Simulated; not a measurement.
Computed with an electronic-structure code on PBE0-D4/def2-TZVP structures; ΔE is electronic, products minus reactants. CCSD(T)/CBS is the MP2 limit (def2-TZVPP, def2-QZVPP) plus CCSD(T) − MP2 in def2-TZVPP, frozen cores. Functionals use def2-TZVPP. HSE06 is defined as in plane-wave codes. For Mg outer-core shells are correlated without core-valence functions, which leaves a few kJ/mol of doubt a bond. One conformer a species, not always the lowest.

Consider the ligand exchange at the Si–O bond: `FCO[SiH3]` + `[OH][MgH]` → `[MgH][O][SiH3]` + `OCF`.

Q: Is it downhill or uphill in electronic energy at CCSD(T)/CBS, and by how much? (An estimate is asked.)

A: Computed: Downhill: ΔE = -9.9 kcal/mol.

Q: What do these levels give: LDA (SPW92), revPBE-D4, HSE06-D4, BHLYP-D4, B2PLYP, r2SCANh, BHLYP, CAM-B3LYP, HF/def2-TZVPP, CCSD/def2-TZVPP, SCS-MP2/def2-QZVPP, CCSD/CBS(def2)? (Best estimate.)

A: the program gave: LDA (SPW92) -8.9, revPBE-D4 -9.8, HSE06-D4 -10.1, BHLYP-D4 -9.9, B2PLYP -9.9, r2SCANh -10.0, BHLYP -10.1, CAM-B3LYP -9.4, HF/def2-TZVPP -11.0, CCSD/def2-TZVPP -10.4, SCS-MP2/def2-QZVPP -10.0, CCSD/CBS(def2) -10.0 kcal/mol.

Q: What do rigid-rotor, harmonic-oscillator terms from PBE0-D4/def2-TZVP frequencies (298.15 K, 1 bar) make of the CCSD(T)/CBS value? (Best estimate.)

A: Computed: ΔZPE = +1.2 kcal/mol, ΔH = -9.3 kcal/mol, ΔS = -10 J/(mol·K), ΔG = -8.6 kcal/mol.

Largest T1 diagnostic among the species: 0.012.

Leaving LDA and LC-ωPBE aside and taking each functional with its dispersion term where it has one, the values, not all of them listed here, spread over 1.7 kcal/mol, from B97M-V to BLYP-D4. LDA lies +0.9 kcal/mol from PBE without D4. At CCSD(T), def2-SVP lies −0.9 kcal/mol from the extrapolated value and def2-TZVPP −0.4 kcal/mol.

Wall times of runs on species here (4 to 9 atoms): revPBE-D4/def2-TZVPP single point (4 runs), 0.35 to 2.3 s each; PBE-D4/def2-TZVPP single point (4 runs), 0.45 to 2.9 s each; BHLYP-D4/def2-TZVPP single point (4 runs), 0.45 to 3.3 s each; B97M-V/def2-TZVPP single point (4 runs), 1.4 to 11 s each; PBE0-D4/def2-TZVP relaxation (4 runs), 4.4 to 45 s each; PBE0-D4/def2-TZVP vibrational analysis (4 runs), 4.2 s to 2 min each. They ran on 2 to 4 threads of Arm Neoverse V1 (where recorded). Some hosts were shared, and the program was a development build.
